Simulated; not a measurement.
A set of 12 reactions (ligand exchange), with CCSD(T)/CBS values in kJ/mol:

| reaction | ΔE |
| --- | --- |
| `CC(C)B(C(C)C)C(C)C` + NH₃ → `CC(C)B(N)C(C)C` + `CCC` | -132.2 |
| `C=C[SiH2][SiH2]F` + `C=C[SiH2]O` → `C=C[SiH2]O[SiH2]F` + `C=C[SiH3]` | -141.9 |
| `[BH2][Sb]([CH3])[CH3]` + `NCS` → `BSCN` + `[CH3][SbH][CH3]` | -101.1 |
| `[AlH2][S][AlH2]` + `O[SiH](O)O` → `O[SiH](O)[O][AlH2]` + `[AlH2][SH]` | -37.9 |
| `NC([SiH3])[SiH2]Cl` + `BNCC` → `BN(CC)[SiH2]Cl` + `NC[SiH3]` | -46.9 |
| `BN(C)[SiH2]F` + `B[SiH2]O` → `B[SiH2]O[SiH2]F` + `BNC` | -78.1 |
| `CN[Si](F)(F)F` + `C=CS` → `C=CS[Si](F)(F)F` + CH₃NH₂ | 23.6 |
| `O=C=N[SiH2]Cl` + `CC[NH][GeH3]` → `CC[N]([GeH3])[SiH2]Cl` + `N=C=O` | 14.3 |
| `O[SiH2]S[SiH2]Cl` + `[OH][GeH3]` → `O[SiH2][O][GeH3]` + `S[SiH2]Cl` | -52.0 |
| `[Li][I]` + `CNC` → `[Li][N](C)C` + HI | 218.2 |
| `CB[SiH2][SiH2]Cl` + PH₃ → `CBP` + `[SiH3][SiH2]Cl` | -37.2 |
| `N[CH2][GeH]([OH])[F]` + CH₃OH → `C[O][GeH]([OH])[F]` + CH₃NH₂ | -60.4 |

Calculated with an electronic-structure code (gas phase, PBE0-D4/def2-TZVP geometries, no zero-point term in ΔE). CBS: MP2 limit from def2 TZ/QZ plus the TZ coupled-cluster correction, frozen cores. This one scheme is used for every species. Functionals use def2-TZVPP. def2 core potentials past Kr. For Ge, I, Li, Sb outer-core shells are correlated without core-valence functions, which leaves a few kJ/mol of doubt a bond. Scalar relativity is left out up to krypton. Each species was taken in one conformer, which may not be the lowest.

(1) Give the mean, mean absolute and largest difference (level minus CCSD(T)/CBS, kJ/mol) for: r2SCAN-D4, PBE0-D4, ωB97X-V, ωB97M-V, B2PLYP, r2SCAN, PBE0, HF/def2-TZVPP, MP2/def2-TZVPP, SCS-MP2/def2-TZVPP, HF/def2-QZVPP, MP2/def2-QZVPP, HF/CBS(def2), CCSD/CBS(def2). (An estimate is asked.)

The largest T1 diagnostic in the set is 0.018, for `N=C=O` (customary mark 0.02).

CCSD(T)/CBS is a level of theory with its own doubt, and the functionals carry their triple-zeta basis error, so these figures describe this set and don't rank the functionals.

Answers

(1) The calculation gave: 
```csv
level,mean,mean absolute,largest
r2SCAN-D4,-0.2,4.1,-9.9
PBE0-D4,3.5,6.0,18.7
ωB97X-V,-0.3,2.4,-6.2
ωB97M-V,-0.9,2.1,-7.9
B2PLYP,-3.6,6.1,-15.6
r2SCAN,-0.4,4.9,-11.1
PBE0,2.9,6.8,19.1
HF/def2-TZVPP,-4.7,18.6,40.0
MP2/def2-TZVPP,-1.9,2.6,-7.0
SCS-MP2/def2-TZVPP,-3.7,4.9,-10.6
HF/def2-QZVPP,-5.5,19.5,39.1
MP2/def2-QZVPP,-1.2,2.2,-7.4
HF/CBS(def2),-5.6,19.7,38.9
CCSD/CBS(def2),-0.3,2.9,6.0
```

Wall times of runs on species here (2 to 31 atoms): PBE0-D4/def2-TZVPP single point (47 runs), 0.35 to 17 s each on 2 to 4 threads, plus one NVIDIA H100 GPU for 6 of the runs; wB97X-V/def2-TZVPP single point (47 runs), 0.9 to 16 s each on 2 to 4 threads, plus one NVIDIA H100 GPU for 6 of the runs; PBE0-D4/def2-TZVP relaxation (47 runs), 2 to 85 s each on 2 to 4 threads, plus one NVIDIA H100 GPU for 9 of the runs; PBE0-D4/def2-TZVP vibrational analysis (34 runs), 3.6 s to 4 min each on 2 to 4 threads, plus one NVIDIA H100 GPU for 3 of the runs. They ran on various AMD EPYC, Arm Neoverse and Intel Xeon processors (where recorded). Some hosts and some GPUs were shared, so the times are rough. The program was a development build.
